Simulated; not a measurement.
Q: Species: Lv I. Configuration: [Rn] 5f14 6d10 7s1 7p5 (a chosen configuration; the ground configuration is not known). Calculated with a radial shooting solver on a logarithmic mesh with Libxc functionals: scalar-relativistic Kohn-Sham, PBE, spin-polarised, spherical densities, point nucleus; open shells are filled with parallel spins first (spin-orbit coupling, left out, can overturn this in heavy ions). Some entries of the table are withheld. Estimate them.

orbital  occ.  eigenvalue (hartree)  <1/r> (bohr^-1)  <r^2> (bohr^2)
1s up       1             -7888.162            215.9       0.0001203
1s down     1             -7888.160            215.9       0.0001203
2s up       1             -1637.985            50.55        0.001745
2s down     1             -1637.985            50.55        0.001745
2p up       3             -1179.790            32.96        0.001945
2p down     3             -1179.789            32.96        0.001945
3s up       1             -442.7217            17.59         0.01152
3s down     1             -442.7208            17.59         0.01152
3p up       3             -321.5055            12.92         0.01457
3p down     3             -321.5046            12.92         0.01457
3d up       5             -256.6651            11.53         0.01255
3d down     5             -256.6643            11.53         0.01255
4s up       1             -129.1386            7.603         0.05151
4s down     1             -129.1374            7.603         0.05151
4p up       3             -90.15140            5.902         0.06802
4p down     3             -90.15011            5.902         0.06802
4d up       5             -65.52816            5.254         0.07356
4d down     5             -65.52678            5.254         0.07356
4f up       7             -43.37164            4.880         0.06586
4f down     7             -43.37033            4.880         0.06586
5s up       1             -35.07570            3.598          0.1962
5s down     1             -35.07382            3.598          0.1962
5p up       3             -22.03021            2.843          0.2725
5p down     3             -22.02821            2.843          0.2725
5d up       5             -12.93204            2.434          0.3460
5d down     5             -12.92941            2.435          0.3460
6s up       1              -7.23022            1.671          0.7755
6s down     1              -7.22590            1.671          0.7753
5f up       7              -4.69980            2.019          0.4734
5f down     7              -4.69653            2.019          0.4732
6p up       3              -3.54699            1.263             (1)
6p down     3              -3.54001            1.265             (2)
6d up       5                   (3)           0.9245           2.230
6d down     5                   (4)           0.9308           2.201
7s up       1              -0.88017           0.6752           4.113
7s down     0              -0.84113           0.6777           4.110
7p up       3              -0.23323           0.4326           9.640
7p down     2              -0.19989           0.4216           10.26

A: 
(1) 6p up <r^2> (bohr^2): 1.231
(2) 6p down <r^2> (bohr^2): 1.227
(3) 6d up eigenvalue (hartree): -1.04766
(4) 6d down eigenvalue (hartree): -1.02730

The run behind this needed 0.47 s on one thread (processor not recorded).
